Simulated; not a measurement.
Results of a calculation; reference values are marked as such.
Tb V, configuration [Kr] 4d10 4f7 5s1.5 5p6 5f0.5 (fractional occupations, a model configuration). Level of theory: non-relativistic Kohn-Sham, B86b exchange with PBE correlation, spin-unpolarised, spherical densities, point nucleus; relativity is left out, which matters for an element this heavy (a radial shooting solver on a logarithmic mesh with Libxc functionals).

Local quantities along the radius. ELF = 1/(1 + alpha^2) is the electron localisation function; alpha = (tau - tau_W)/tau_unif compares the Pauli kinetic energy density with that of the uniform gas; r v_xc is r times the local exchange-correlation potential (hartree bohr); -r V(r) is the screened charge that the Kohn-Sham potential presents (atomic units).

r (bohr)     ELF    alpha    r v_xc  -r V(r)
0.0007735  1.000  0.02110  -0.08114    64.77
0.001048   1.000  0.02214  -0.09581    64.67
0.001421   0.999  0.02362   -0.1151    64.54
0.001925   0.999  0.02580   -0.1403    64.36
0.002609   0.999  0.02909   -0.1725    64.11
0.003536   0.999  0.03424   -0.2131    63.78
0.004793   0.998  0.04273   -0.2626    63.34
0.006496   0.997  0.05771   -0.3205    62.74
0.008803   0.993  0.08661   -0.3839    61.95
0.01193    0.978   0.1489   -0.4467    60.92
0.01617    0.918   0.2992   -0.4994    59.58
0.02191    0.689   0.6717   -0.5344    57.87
0.0297     0.373    1.296   -0.5556    55.72
0.04025    0.366    1.315   -0.6179    53.07
0.05455    0.624   0.7770   -0.7795    49.93
0.07393    0.723   0.6192   -0.8987    46.16
0.1002     0.502   0.9968   -0.9167    41.79
0.1358     0.374    1.293   -0.9552    36.95
0.184      0.662   0.7144    -1.176    31.87
0.2494     0.672   0.6993    -1.199    26.65
0.338      0.235    1.803    -1.004    21.44
0.4581     0.569   0.8706    -1.269    16.70
0.6209     0.715   0.6307    -1.382    12.46
0.8415     0.376    1.288    -1.158    9.213
1.14       0.353    1.354    -1.069    7.108
1.546      0.668   0.7050    -1.059    5.849
2.095      0.387    1.258   -0.7715    5.029
2.839      0.010    9.921   -0.5503    4.643
3.847      0.003    18.47   -0.4384    4.468
5.214      0.001    28.85   -0.3539    4.359
7.067      0.000    101.8   -0.2458    4.246
9.577      0.000     1026   -0.1088    4.109

On this mesh the ELF has minima near r = 0.035, 0.14, 0.34, 0.98 bohr, which separate the shells, and maxima near 0.074 (0.72), 0.21 (0.73), 0.53 (0.72), 1.5 (0.67).

Self-consistent cycle (total energy in hartree, residual of the potential): 1: -11213.45309, 1e+01; 2: -11222.97084, 6e+00; 3: -11225.70066, 7e-01; 4: -11225.69094, 8e-01; 5: -11225.76982, 7e-02; 6: -11225.77030, 1e-02; 7: -11225.77032, 5e-03; 8: -11225.77033, 2e-03; 9: -11225.77033, 6e-05; 10: -11225.77033, 3e-05; 11: -11225.77033, 1e-05; 12: -11225.77033, 3e-07; 13: -11225.77033, 7e-09.

Cost: the run behind this needed 0.15 s (wall time) on one thread (processor not recorded).
